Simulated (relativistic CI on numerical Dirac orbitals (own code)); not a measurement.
# Rf⁵³⁺: computed level list

These numbers are calculated, not measured: Dirac-Coulomb-Breit CI, separate exchange-only KLI orbitals for each configuration, a model potential for QED, unscaled Slater integrals (own radial code, finite nucleus).

Configuration list (outside the closed core [Ar] 3d10): 4s2 4p6 4d10 4f5, 4s2 4p6 4d9 4f6, 4s2 4p6 4d10 4f4 5s, 4s2 4p5 4d10 4f6, 4s2 4p6 4d10 4f4 5p, 4s2 4p6 4d10 4f3 5s2, 4s 4p6 4d10 4f6, 4s2 4p6 4d10 4f3 5s 5p, 4s2 4p6 4d10 4f4 5d, 4s2 4p6 4d10 4f3 5p2, 4s2 4p6 4d10 4f3 5s 5d, 4p6 4d10 4f7, 4s2 4p5 4d10 4f4 5s2. Levels of other configurations are missing.

The lowest level is 4s2 4p6 4d10 4f5 4G°_5/2, with 35 % of that term; Hund's rules for 4s2 4p6 4d10 4f5 give 6H° with J = 5/2, of which the calculation keeps J, while another term leads.

```tsv
No.	Configuration	Term	J	E (cm⁻¹)	%	Next component (%)	Lifetime (s)	jj configuration (%)
1	4s2 4p6 4d10 4f5	4G°	5/2	0	35	22 2F°		4f5/2^5 (97)
2	4s2 4p6 4d10 4f5	6H°	7/2	188299	39	38 4G°	3.93e-06	4f5/2^4 4f7/2 (97)
3	4s2 4p6 4d10 4f5	6H°	5/2	201808	31	15 4D°	4.56e-06	4f5/2^4 4f7/2 (95)
4	4s2 4p6 4d10 4f5	4F°	3/2	209979	38	30 6F°	7.49e-06	4f5/2^4 4f7/2 (98)
5	4s2 4p6 4d10 4f5	4D°	1/2	228367	36	35 6F°	3.24e-03	4f5/2^4 4f7/2 (95)
6	4s2 4p6 4d10 4f5	2L°	15/2	234282	29	23 2K°		4f5/2^4 4f7/2 (98)
7	4s2 4p6 4d10 4f5	2H°	9/2	243695	22	21 6H°	2.59e-04	4f5/2^4 4f7/2 (92)
8	4s2 4p6 4d10 4f5	4I°	11/2	257097	20	19 2I°	2.53e-02	4f5/2^4 4f7/2 (94)
9	4s2 4p6 4d10 4f5	2K°	13/2	263002	22	21 4L°	4.72e-03	4f5/2^4 4f7/2 (93)
10	4s2 4p6 4d10 4f5	2G°	7/2	279383	19	17 6F°	5.06e-05	4f5/2^4 4f7/2 (86)
11	4s2 4p6 4d10 4f5	2G°	9/2	304537	17	17 2H°	1.88e-04	4f5/2^4 4f7/2 (87)
12	4s2 4p6 4d10 4f5	2D°	5/2	324570	18	17 4P°	2.64e-05	4f5/2^4 4f7/2 (89)
13	4s2 4p6 4d10 4f5	2H°	11/2	335615	24	22 4G°	3.47e-04	4f5/2^4 4f7/2 (86)
14	4s2 4p6 4d10 4f5	4P°	3/2	347731	26	20 2P°	1.50e-04	4f5/2^4 4f7/2 (95)
15	4s2 4p6 4d10 4f5	6H°	9/2	411016	37	18 4G°	2.08e-06	4f5/2^3 4f7/2^2 (92)
16	4s2 4p6 4d10 4f5	6F°	5/2	420993	34	24 2F°	1.89e-06	4f5/2^3 4f7/2^2 (95)
17	4s2 4p6 4d10 4f5	4M°	15/2	428415	35	32 4I°	4.41e-06	4f5/2^3 4f7/2^2 (98)
18	4s2 4p6 4d10 4f5	4F°	3/2	433631	46	32 6F°	2.90e-06	4f5/2^3 4f7/2^2 (97)
19	4s2 4p6 4d10 4f5	6H°	11/2	434091	40	25 4K°	4.12e-06	4f5/2^3 4f7/2^2 (90)
20	4s2 4p6 4d10 4f5	6F°	7/2	435220	21	21 2G°	2.54e-06	4f5/2^3 4f7/2^2 (88)
21	4s2 4p6 4d10 4f5	2P°	1/2	438343	50	44 6F°	2.82e-06	4f5/2^3 4f7/2^2 (94)
22	4s2 4p6 4d10 4f5	4L°	13/2	441222	32	29 6H°	4.90e-06	4f5/2^3 4f7/2^2 (92)
23	4s2 4p6 4d10 4f5	4D°	7/2	445276	27	19 2F°	3.53e-05	4f5/2^4 4f7/2 (80)
24	4s2 4p6 4d10 4f5	4M°	17/2	445505	52	20 2L°	6.03e-06	4f5/2^3 4f7/2^2 (99)
25	4s2 4p6 4d10 4f5	4F°	5/2	462450	18	16 2D°	3.13e-06	4f5/2^3 4f7/2^2 (87)
26	4s2 4p6 4d10 4f5	4G°	7/2	466142	37	15 4H°	5.63e-06	4f5/2^3 4f7/2^2 (91)
27	4s2 4p6 4d10 4f5	6F°	9/2	470925	27	24 4I°	5.29e-06	4f5/2^3 4f7/2^2 (87)
28	4s2 4p6 4d10 4f5	4L°	15/2	476090	48	22 4K°	9.19e-06	4f5/2^3 4f7/2^2 (97)
29	4s2 4p6 4d10 4f5	2N°	19/2	477756	37	28 4M°	2.20e-03	4f5/2^3 4f7/2^2 (96)
30	4s2 4p6 4d10 4f5	2N°	21/2	478305	47	34 2O°	7.32e+02	4f5/2^3 4f7/2^2 (99)
31	4s2 4p6 4d10 4f5	4H°	9/2	481131	33	21 4G°	7.47e-06	4f5/2^3 4f7/2^2 (93)
32	4s2 4p6 4d10 4f5	4P°	3/2	482328	38	20 6P°	6.27e-06	4f5/2^3 4f7/2^2 (95)
33	4s2 4p6 4d10 4f5	2M°	17/2	485111	52	28 2L°	3.98e-03	4f5/2^3 4f7/2^2 (98)
34	4s2 4p6 4d10 4f5	2H°	11/2	487361	24	24 4I°	1.22e-05	4f5/2^3 4f7/2^2 (95)
35	4s2 4p6 4d10 4f5	4K°	13/2	488377	34	25 2K°	8.44e-06	4f5/2^3 4f7/2^2 (97)
36	4s2 4p6 4d10 4f5	2K°	13/2	494267	33	21 4I°	1.18e-05	4f5/2^3 4f7/2^2 (97)
37	4s2 4p6 4d10 4f5	4F°	9/2	505079	22	22 4I°	4.79e-06	4f5/2^3 4f7/2^2 (95)
38	4s2 4p6 4d10 4f5	6F°	11/2	505813	27	22 2I°	5.21e-06	4f5/2^3 4f7/2^2 (81)
39	4s2 4p6 4d10 4f5	4G°	5/2	509327	38	26 4F°	9.14e-06	4f5/2^3 4f7/2^2 (93)
40	4s2 4p6 4d10 4f5	2K°	15/2	520524	40	23 4I°	1.93e-05	4f5/2^3 4f7/2^2 (96)
41	4s2 4p6 4d10 4f5	2F°	7/2	524127	24	23 4D°	6.75e-06	4f5/2^3 4f7/2^2 (89)
42	4s2 4p6 4d10 4f5	4G°	5/2	530374	41	22 6P°	3.31e-06	4f5/2^3 4f7/2^2 (94)
43	4s2 4p6 4d10 4f5	2H°	11/2	533905	36	22 2I°	7.33e-06	4f5/2^3 4f7/2^2 (95)
44	4s2 4p6 4d10 4f5	2D°	3/2	541404	29	18 4F°	6.71e-06	4f5/2^3 4f7/2^2 (96)
45	4s2 4p6 4d10 4f5	4H°	7/2	541419	33	27 2G°	1.25e-05	4f5/2^3 4f7/2^2 (94)
```

Energies count from the lowest computed level; ° marks odd parity; lifetimes are radiative, by E1, M1, E2, M2 decay to levels of this space only; some are left blank where a channel outside the calculation adds to the decay or the decay crosses a small, uncertain gap. Filled j subshells are mostly left out of the jj labels.

The mean weight of the leading LS term, summed over parents, in these 45 levels is 33 %, and that of the leading jj configuration (from the same eigenvectors) 93 %, so jj coupling describes them better and the LS labels are nominal.

At this charge energies of transitions that change n are usually good to better than 1 %, and those within a shell (Δn = 0) to a few per cent.

LS names give the leading component of a level, which can be under half, so a name can repeat, a term be missing and a line seem to break the LS rules.

The calculation behind this took 13 s (wall time) on one thread (processor not recorded).
